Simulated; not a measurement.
Consider the cleavage of the Si–Si bond: `C[SiH](S)[SiH2][AlH2]` + `N[SiH3]` → `C[SiH](S)N[SiH3]` + `[AlH2][SiH3]`.

Isolated molecules relaxed with PBE0-D4/def2-TZVP; ΔE leaves out vibrations. CBS: MP2 limit from def2 TZ/QZ plus the TZ coupled-cluster correction, frozen cores. This one scheme is used for every species. DFT in def2-TZVPP. One conformer a species, not always the lowest. Close contacts that the SMILES don't draw, and that count in the energies: Al···S 2.52 Å in `C[SiH](S)[SiH2][AlH2]`.

`C[SiH](S)[SiH2][AlH2]`:

Cartesian coordinates in Å:
```
C 0.916 1.959 1.099
Si -0.038 0.387 0.770
S -1.466 0.758 -0.915
Si 0.826 -1.588 -0.115
Al -1.372 -1.740 -1.241
H 0.245 2.798 1.296
H 1.560 2.210 0.254
H 1.555 1.813 1.975
H -1.030 0.146 1.853
H -0.507 0.996 -1.830
H 1.363 -2.495 0.938
H 1.967 -1.154 -0.981
H -1.458 -1.903 -2.821
H -2.561 -2.187 -0.282
```

`N[SiH3]`:

Z-matrix (Å, degrees):
```
Si
N 1 1.720
H 1 1.486 2 107.9
H 1 1.494 2 116.0 3 -120.3
H 1 1.486 2 107.9 3 119.4
H 2 1.007 1 119.6 3 -168.6
H 2 1.007 1 119.6 3 49.2
```

`C[SiH](S)N[SiH3]`:

Z-matrix (Å, degrees):
```
C
Si 1 1.860
H 1 1.094 2 111.1
H 1 1.092 2 109.7 3 -119.7
H 1 1.093 2 111.4 3 120.9
S 2 2.144 1 112.6 3 176.9
N 2 1.722 1 107.9 3 -59.5
H 2 1.487 1 111.2 3 63.9
H 6 1.344 2 94.6 1 61.5
Si 7 1.728 2 129.2 1 0.2
H 7 1.010 2 115.7 1 -175.3
H 10 1.489 7 112.5 2 -63.1
H 10 1.485 7 107.6 2 177.2
H 10 1.488 7 111.5 2 57.2
```

`[AlH2][SiH3]`:

```xyz
7

Al   -0.681    1.061    0.626
Si    0.508   -0.778   -0.487
H    -1.040    2.405   -0.143
H    -1.105    0.912    2.150
H     1.783   -1.084    0.225
H    -0.311   -2.025   -0.462
H     0.845   -0.490   -1.909
```

```json
{"species": "`C[SiH](S)[SiH2][AlH2]`", "PBE0 energy (Eh)": "-1262.67022"}
{"species": "`N[SiH3]`", "PBE0 energy (Eh)": "-347.10904"}
{"species": "`C[SiH](S)N[SiH3]`", "PBE0 energy (Eh)": "-1075.11476"}
{"species": "`[AlH2][SiH3]`", "PBE0 energy (Eh)": "-534.66419"}
```

(1) Work out ΔE.

Largest T1 diagnostic among the species: 0.013.

Results:

(1) ΔE = (-1075.11476) + (-534.66419) − (-1262.67022) − (-347.10904) = 0.00031 Eh = +0.2 kcal/mol. CCSD(T)/CBS gives -4.2 kcal/mol.

The D4 term adds +1.2 kcal/mol with B3LYP and +0.6 kcal/mol with PBE0; it sums over pairs of atoms, weighted by their polarisabilities, and B3LYP, whose exchange is more repulsive, gets the larger term. In def2-TZVPP, CCSD(T) changes the Hartree–Fock value by +9.6 kcal/mol (the triples alone add +1.8 kcal/mol) and MP2 changes it by +9.4 kcal/mol.

B3LYP here is the variant with VWN-RPA as its local correlation; programs differ in this.

Wall-clock times of runs on species here (7 to 14 atoms): PBE0-D4/def2-TZVPP single point (4 runs), 0.6 to 5.5 s each on 2 to 4 threads, plus one NVIDIA H100 GPU for one of the runs; CCSD(T)/def2-TZVPP single point (4 runs), 3.6 s to 14 min each on 2 to 4 threads, plus one NVIDIA H100 GPU for one of the runs; PBE0-D4/def2-TZVP relaxation (4 runs), 4 to 82 s each on 2 to 4 threads, plus one NVIDIA H100 GPU for one of the runs; PBE0-D4/def2-TZVP vibrational analysis (3 runs), 15 s to 4.5 min each on 2 to 4 threads. They ran on AMD EPYC 7R13 or Arm Neoverse V2 (where recorded). Some hosts and some GPUs were shared with other jobs. The program was a development build.
